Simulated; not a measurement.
# Redistribution: CHBr3 + C2H5F → C2H4Br2 + CH2BrF

Species: CHBr3 (bromoform) `BrC(Br)Br`, singlet; C2H5F `CCF`, singlet; C2H4Br2 (1,1-dibromoethane) `CC(Br)Br`, singlet; CH2BrF (bromofluoromethane) `FCBr`, singlet. The partners trade Br for CH3; both sit on C, so the bond types are kept.

Shapes, held fixed at every level: PBE0-D4/def2-TZVP. Programs: an electronic-structure code. The zero-point and thermal change to 298 K, harmonic and unscaled (PBE0-D4/def2-TZVP), is +1.1 kJ/mol.

```tsv
level	kind	ΔH(298 K) (kJ/mol)	less CCSD(T)/def2-TZVPP
HF/def2-SVP	Hartree–Fock	-33.0	-6.0
SPW92/def2-TZVPP	LDA	-26.6	+0.4
PBE-D4/def2-TZVPP	GGA	-24.9	+2.1
B3LYP-D4/def2-TZVPP	global hybrid	-25.2	+1.8
MP2/def2-SVP	perturbation theory	-25.6	+1.4
MP2/def2-TZVPP	perturbation theory	-24.2	+2.8
CCSD/def2-SVP	coupled cluster or CI	-27.2	-0.2
CCSD(T)/def2-TZVPP	coupled cluster or CI	-27.0	0.0
```

The highest level, CCSD(T)/def2-TZVPP, gives ΔH(298 K) = -27.0 kJ/mol; the levels span -33.0 to -24.2. The column of differences is taken from that level and isn't an error. No measured value is set beside it here. Relativity is left out for Br unless named. Correlated rows may include outer-core shells of Br, which these sets cover unevenly.

Time and hardware: 24 timed runs behind this (inputs of 5 to 8 atoms) took 0.45 s to 2.4 min of wall time each (median 3.5 s), on 2 to 4 threads of Arm Neoverse V1 or Arm Neoverse V2 (where recorded). Some hosts were shared with other jobs. The program was a development build.
